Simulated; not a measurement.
Reactions of C3H6OS, SMILES `COCC=S`.

Computed with an electronic-structure code on PBE0-D4/def2-TZVP structures; ΔE is electronic, products minus reactants. CBS: MP2 limit from def2 TZ/QZ plus the TZ coupled-cluster correction, frozen cores. This one scheme is used for every species, atoms too. DFT in def2-TZVPP. No spin–orbit coupling; open shells (•) take unrestricted orbitals. Spin–orbit coupling would lower the free atoms: a little for C, O, S. Bonds to Se are less sure, by a few kJ/mol each and by 10 to 20 or more in all where they break to atoms, as the def2 sets lack core-valence functions. Scalar relativity is left out up to krypton. Each species was taken in one conformer, which may not be the lowest.

| reaction | MP2/CBS(def2) (kJ/mol) | CCSD/CBS(def2) (kJ/mol) | PBE-D4 (kJ/mol) | r2SCAN-D4 (kJ/mol) |
| --- | --- | --- | --- | --- |
| `COCC=S` + H₂Se → `COC[SeH]` + `C=S` | 20 | 22 | 19 | 23 |
| `COCC=S` + CH₃NH₂ → `CNCC=S` + CH₃OH | -18 | -15 | -13 | -11 |
| `COCC=S` → `[CH2]` (triplet) + `OCC=S` | 387 | 370 | 378 | 352 |
| `COCC=S` + `C=C(O)[SiH3]` → `C=C([SiH3])OC=S` + `COC` | 2 | 7 | -7 | -7 |
| `COCC=S` → `C=C(S)OC` | -27 | -23 | -33 | -34 |
| `COCC=S` → `OC1CCS1` | -78 | -68 | -72 | -67 |
| `COCC=S` → `C/C(S)=C/O` | -81 | -73 | -81 | -80 |
| `COCC=S` + H₂ → `CC=S` + CH₃OH | -98 | -103 | -93 | -94 |
| `COCC=S` → `COC=S` + `[CH2]` (triplet) | 397 | 381 | 381 | 352 |
| `COCC=S` → 3 C• + 6 H• + O• + S• | 4285 | 4133 | 4332 | 4224 |

(1) Give the CCSD(T)/CBS values in the same order. (Estimate.)

Largest T1 diagnostic: 0.017, for `COC=S`.

Answers

(1) Computed: 20, -15, 380, 5, -23, -67, -73, -98, 390, 4208 kJ/mol.

Wall-clock times of runs on species here (2 to 12 atoms): PBE-D4/def2-TZVPP single point (18 runs), 0.1 to 3.8 s each; r2SCAN-D4/def2-TZVPP single point (18 runs), 0.2 to 7.5 s each; PBE0-D4/def2-TZVP relaxation (18 runs), 0.15 to 52 s each; CCSD(T)/def2-TZVPP single point (18 runs), 0.1 s to 6.6 min each. They ran on 2 to 4 threads of various AMD EPYC, Arm Neoverse and Intel Xeon processors (where recorded). Some hosts were shared, and the program was a development build.
